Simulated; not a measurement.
C$_{2}$H$_{6}$BGaO, SMILES `[CH3][Ga]1[BH]O[CH2]1`. Total charge 0; spin multiplicity 1.

Cartesian coordinates in Å:
```
C 0.947 -1.993 0.309
Ga -0.153 -0.381 0.099
B -1.887 0.842 0.048
O -1.133 1.912 -0.270
C 0.287 1.563 -0.366
H 0.355 -2.871 0.565
H 1.491 -2.194 -0.618
H 1.693 -1.833 1.093
H -3.073 0.958 0.166
H 0.633 1.816 -1.372
H 0.840 2.180 0.346
```

Task: What are the harmonic wavenumbers in cm⁻¹ at PBE0-D4/def2-TZVP (finite differences of forces, unscaled)? (Estimate.)

Result: The calculation gave: 32, 89, 133, 263, 375, 486, 573, 598, 660, 670, 727, 754, 889, 1053, 1158, 1197, 1218, 1332, 1439, 1446, 1472, 2615, 3046, 3057, 3113, 3124, 3152.

Task: Is this a minimum?

Result: Yes, all 27 modes are real.

Task: Give the ideal-gas thermochemistry at 298.15 K and 1 bar (rigid rotor, harmonic oscillator; point group Cs, symmetry number 1).

Result: Zero-point energy 207.4 kJ/mol; H(298) − E = 228.6 kJ/mol; entropy 355.9 J/(mol·K), of which translation 169.2, rotation 110.2, vibration 76.4; G(298) − E = 122.4 kJ/mol. Modes under 100 cm⁻¹ are hindered rotations or soft bends, so the harmonic entropy is rough.

Task: Rotational constants (cm⁻¹)?

Result: 0.3533, 0.07573, 0.06385.

Wall times of runs on this molecule (11 atoms): PBE0-D4/def2-TZVP relaxation, 94 s; PBE0-D4/def2-TZVP vibrational analysis, 3.1 min. They ran on 4 threads of Arm Neoverse V1. The hosts were shared, so the times are rough. The program was a development build.
